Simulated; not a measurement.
Question: The mean radii <r> (bohr) of the occupied orbitals of an atom or ion are listed with their occupations. Calculated with a radial shooting solver on a logarithmic mesh with Libxc functionals: scalar-relativistic Kohn-Sham, LDA (Slater exchange, Perdew-Wang correlation), spin-polarised, spherical densities, point nucleus.

orbital  occ.      <r>
1s up       1  0.01196
1s down     1  0.01196
2s up       1  0.04967
2s down     1  0.04966
2p up       3  0.04735
2p down     3  0.04733
3s up       1   0.1211

Name the element and its charge. Open shells, if any, are filled with parallel spins first.

Answer: Z = 100, fermium, charge +89: Fm89+ in [Ne] 3s1. The 1s radius gives Z: for a bare nucleus <r> = (2 gamma + 1)/(2Z) with gamma = sqrt(1 - (Z/c)^2), 0.01184 bohr for Z = 100, and screening makes it slightly larger (0.01196 here). The occupations add up to 11, and the charge is Z minus that.

The calculation behind this needed 0.11 s of wall time on one thread (processor not recorded).
